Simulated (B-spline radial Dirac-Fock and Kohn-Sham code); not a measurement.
# Radiative decay of the 2s hole in Lr³⁺

System: lawrencium as Lr³⁺, configuration [Rn] 5f14, inside a Watson sphere of charge -3 and radius 1.8 Å (a model of the Madelung potential; inside it an electron's potential energy is raised by 24.0 eV).

Model: independent-particle radiative and Coulomb Auger rates from relativistic LDA hole-state orbitals, with Dirac-Fock energies. Program: an atomic code on a B-spline grid.

| line | multipole | energy (eV) | width (meV) | share (%) |
| --- | --- | --- | --- | --- |
| L1-L3 | E1 | 7734.2 | 467 | 10.5 |
| Lβ4 (L1-M2) | E1 | 22610.6 | 1640 | 36.8 |
| Lβ3 (L1-M3) | E1 | 24221.9 | 995 | 22.3 |
| L1-M4 | E2 | 24913.8 | 96.2 | 2.16 |
| L1-M5 | E2 | 25212.7 | 142 | 3.18 |
| Lγ2 (L1-N2) | E1 | 28119.5 | 456 | 10.2 |
| Lγ3 (L1-N3) | E1 | 28566.2 | 343 | 7.69 |
| L1-N4 | E2 | 28897.1 | 17.8 | 0.401 |
| L1-N5 | E2 | 28975.0 | 28.9 | 0.649 |
| L1-N7 | E3 | 29433.5 | 0.566 | 0.0127 |
| L1-O2 | E1 | 29663.0 | 124 | 2.79 |
| Lγ4 (L1-O3) | E1 | 29779.3 | 95.5 | 2.15 |
| L1-O4 | E2 | 29912.6 | 3.75 | 0.0843 |
| L1-O5 | E2 | 29929.9 | 6.13 | 0.138 |
| L1-P2 | E1 | 30047.7 | 22.0 | 0.494 |
| L1-P3 | E1 | 30067.6 | 15.1 | 0.339 |

The listed lines hold 100.0 % of the radiative rate. The radiative width is 4.45 eV in the length form and 4.49 eV in the velocity form; the two differ because the transition energies are not eigenvalue differences of the potential that gave the orbitals.

Values without a named source are computed, but for edge energies of neutral atoms, which are taken from tables.
